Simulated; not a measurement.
Results of a calculation; reference values are marked as such.
Db+, 104 electrons, occupied as [Rn] 5f14 6d2 7s2.

Level of theory: scalar-relativistic Kohn-Sham, PBE, spin-polarised, spherical densities, finite nucleus; open shells are filled with parallel spins first (spin-orbit coupling, left out, can overturn this in heavy ions); Fermi nuclear charge, rms radius 5.96 fm (estimated from 0.836 A^(1/3) + 0.57 fm) (a radial shooting solver on a logarithmic mesh with Libxc functionals).

Energy parts (hartree):
part                        energy
total                  -39448.0030
kinetic                 49649.9629
electron-nucleus      -102812.6612
Hartree                 14317.7595
exchange-correlation     -603.0642

Orbitals (lengths in bohr, moments of r in powers of bohr; <r^-3> diverges for s and p1/2):
orbital  occ.  eigenvalue (hartree)  <r^-3>   <1/r>      <r^2>
1s up       1             -5940.064       -   159.7  0.0001756
1s down     1             -5940.064       -   159.7  0.0001756
2s up       1             -1172.594       -   37.73   0.002575
2s down     1             -1172.593       -   37.73   0.002575
2p up       3             -919.1588   85360   28.72   0.002515
2p down     3             -919.1576   85360   28.72   0.002515
3s up       1             -308.4422       -   13.66    0.01660
3s down     1             -308.4419       -   13.66    0.01660
3p up       3             -240.0751   21840   11.20    0.01901
3p down     3             -240.0749   21840   11.20    0.01901
3d up       5             -192.6477    2102   10.19    0.01607
3d down     5             -192.6469    2102   10.19    0.01607
4s up       1             -84.80463       -   5.990    0.07467
4s down     1             -84.80365       -   5.990    0.07467
4p up       3             -62.60882    6148   5.039    0.09123
4p down     3             -62.60794    6148   5.039    0.09123
4d up       5             -44.53149   552.6   4.531    0.09841
4d down     5             -44.53042   552.6   4.531    0.09841
4f up       7             -26.85483   128.8   4.187    0.09104
4f down     7             -26.85386   128.8   4.187    0.09104
5s up       1             -20.56062       -   2.803     0.2971
5s down     1             -20.55820       -   2.803     0.2971
5p up       3             -13.33247    1656   2.345     0.3899
5p down     3             -13.33054    1656   2.345     0.3899
5d up       5              -6.98283   127.3   1.982     0.5165
5d down     5              -6.98101   127.3   1.982     0.5162
5f up       7              -1.18832   17.98   1.463     0.9680
5f down     7              -1.18056   18.10   1.469     0.9560
6s up       1              -3.40772       -   1.206      1.379
6s down     1              -3.39293       -   1.210      1.370
6p up       3              -1.68785   264.9  0.9191      2.240
6p down     3              -1.65705   269.7  0.9252      2.216
6d up       2              -0.40977   8.754  0.5612      6.037
6d down     0              -0.36620   8.702  0.5568      6.277
7s up       1              -0.50768       -  0.4364      9.279
7s down     1              -0.46888       -  0.4274      9.673

The highest occupied level is 6d up at -11.150 eV. The density falls to 0.001 e/bohr^3 at r = 4.51 bohr. For comparison, the ionisation energy in NIST's Atomic Spectra Database is 14 eV (theoretical). In exact Kohn-Sham theory the highest level is minus the ionisation energy, but local and semilocal functionals leave it too shallow, through self-interaction and a potential that decays too fast; potentials with the right tail come closer. The electron density at the nucleus is 2.137e+07 e/bohr^3 (large components only). The spin density at the nucleus is -6.58 e/bohr^3 (1s 0.02, 2s -2.17, 3s 0.89, 4s 1.18, 5s 0.79, 6s -49.14, 7s 41.86).

The calculation behind this took 0.5 s (wall time) on one thread (processor not recorded).
